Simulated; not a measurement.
C2+, 4 electrons, occupied as [He] 2s1 3d1 (not the ground configuration). Calculated with a radial shooting solver on a logarithmic mesh with Libxc functionals: Dirac Kohn-Sham, exchange-only LDA, spin-unpolarised, spherical densities, point nucleus; open shells fill j = l - 1/2 first.

X-ray form factor f0, the Fourier transform of the density (f0(0) = 4):

sin(theta)/lambda (1/angstrom),f0 (electrons)
0.05,3.746
0.1,3.227
0.15,2.781
0.2,2.485
0.25,2.277
0.3,2.111
0.4,1.855
0.5,1.678
0.6,1.545
0.8,1.321
1,1.104
1.25,0.853
1.5,0.646
2,0.365

Cost: the calculation behind this took 0.03 s on one thread (processor not recorded).
